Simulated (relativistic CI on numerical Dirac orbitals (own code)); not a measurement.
**Slater and spin-orbit integrals, Rn12+**

These numbers are calculated, not measured: Dirac-Coulomb-Breit CI, orbitals from a KLI potential per configuration, model QED, unscaled Slater integrals (own radial code, finite nucleus).

Slater integrals F^k, G^k are unscaled and averaged over j, outside the closed core [Kr] 4d10 4f14; ζ comes from projecting the Hamiltonian with its Breit term on Σ l·s of the shell.

- 5s²5p⁶5d⁶: F^2(5d,5d) = 108620, F^4(5d,5d) = 74397, ζ(5d) = 16932 cm⁻¹; <r>(5d) = 0.9735, <r^2>(5d) = 1.066 (bohr units).
- 5s²5p⁶5d⁵5f: F^2(5d,5d) = 108910, F^4(5d,5d) = 74594, ζ(5d) = 17190, F^2(5d,5f) = 88612, F^4(5d,5f) = 58524, G^1(5d,5f) = 106310, G^3(5d,5f) = 66824, G^5(5d,5f) = 48147, ζ(5f) = 1433.1 cm⁻¹; <r>(5d) = 0.9703, <r^2>(5d) = 1.059, <r>(5f) = 1.243, <r^2>(5f) = 1.753 (bohr units).
- 5s²5p⁶5d⁵6s: F^2(5d,5d) = 109100, F^4(5d,5d) = 74730, ζ(5d) = 17295, G^2(5d,6s) = 28528 cm⁻¹; <r>(5d) = 0.9682, <r^2>(5d) = 1.055, <r>(6s) = 1.456, <r^2>(6s) = 2.348 (bohr units).

(1) Give the Racah parameters of the d shell in 5s²5p⁶5d⁶.

In this model ζ of a weakly bound d, f or g electron outside closed shells comes out too small, for d by up to a factor of two or three and at times with the wrong sign; that of an outer p electron is too small as well.

Averages of the first 10 configurations, taken without configuration mixing, which lowers the lowest level and can move excited configurations by several eV; other configurations of the list can lie among them:

```csv
Configuration,Parity,States,Average energy above the lowest level (eV)
5s²5p⁶5d⁶,even,210,11.2
5s²5p⁶5d⁵5f,odd,3528,98.9
5s²5p⁶5d⁵6s,even,504,67.3
5s²5p⁵5d⁷,odd,720,108.1
5s²5p⁶5d⁵6p,odd,1512,93.1
5s²5p⁶5d⁴6s²,even,210,126.4
5s²5p⁴5d⁸,even,675,206.8
5s²5p⁶5d⁵5g,even,4536,157.9
5s5p⁶5d⁷,even,240,187.2
5s²5p⁶5d⁴6s6p,odd,2520,150.8
```

Results:

(1) B = F²/49 − 5F⁴/441 = 1373 cm⁻¹ and C = 35F⁴/441 = 5905 cm⁻¹.

Cost: the run behind this took 1.7 s of wall time on one thread (processor not recorded).
